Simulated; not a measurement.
```yaml
crystal:
  periodic: [false, false, false]
  atoms:
    - {symbol: Ti, position_ang: [-0.400399, 0.463209, -2.005968]}
    - {symbol: N, position_ang: [-0.289680, 0.641016, -0.086255]}
    - {symbol: C, position_ang: [0.458881, 1.420242, 0.731912]}
    - {symbol: C, position_ang: [-0.562053, -0.767565, 0.540197]}
    - {symbol: C, position_ang: [0.544395, -1.513538, 1.004990]}
    - {symbol: H, position_ang: [-0.440311, 1.812236, 1.413383]}
    - {symbol: H, position_ang: [1.232382, 1.366410, 1.364914]}
    - {symbol: H, position_ang: [0.514571, 2.384106, 0.057085]}
    - {symbol: H, position_ang: [-1.358859, -0.520009, 1.237612]}
    - {symbol: H, position_ang: [-1.254693, -1.168846, -0.249491]}
    - {symbol: H, position_ang: [0.161461, -2.649455, 1.492850]}
    - {symbol: H, position_ang: [1.193589, -1.831812, 0.130901]}
    - {symbol: H, position_ang: [1.112634, -1.252352, 1.713331]}
    - {symbol: F, position_ang: [0.724659, -0.823989, -2.496212]}
    - {symbol: F, position_ang: [0.337432, 2.229100, -2.511822]}
    - {symbol: F, position_ang: [-2.061431, 0.197512, -2.429502]}
basis:
  gaussian: {orbitals: def2-mTZVP}
magnetization: {spin_polarized: true, initial_magnetization: 0}
hamiltonian: {xc: {name: HSE06}, dispersion: d3bj}
accuracy: high
scf: {omitted_lower_state_checks: [starts]}
```

```sh
$ dft run in.yaml --threads 4 --pin off --events-out ev --progress --plain --max-ram 4787MiB
```

Shortened log:

```
Functional definition: HSE06
3961 factors; integrals over basis functions are off by at most 5.7e-8 eV
145 factors; integrals over basis functions are off by at most 2.4e-9 eV
mean field evaluation 1: about -35962.8003 eV, gradient 7.5e1 eV
mean field evaluation 2: about -35322.5292 eV, gradient 4.2e2 eV
mean field evaluation 4: about -35982.3091 eV, gradient 2.9e1 eV
mean field evaluation 8: about -35985.4450 eV, gradient 7.7e-1 eV
mean field evaluation 16: about -35985.4966 eV, gradient 1.5e-3 eV
mean field -35985.49664112 eV, -1322.4426097156 hartree, gradient 7.9e-8 eV, S^2 0.000000; 0 other end points of the search recorded, 0 dependent functions left out
reference -35985.49664756 eV, -1322.4426099520 hartree; 41, 41 occupied and 149, 149 virtual orbitals, 3961 factors
Total energy: -35985.77007065 eV, -1322.4526580654 hartree
Checks for a lower state left out: starts
```

Hardware: 4 threads of Arm Neoverse V2 on a shared host. Wall time 26 s, peak host memory 1.8 GiB.

HSE06 is defined as in plane-wave codes, on full-range PBE exchange.
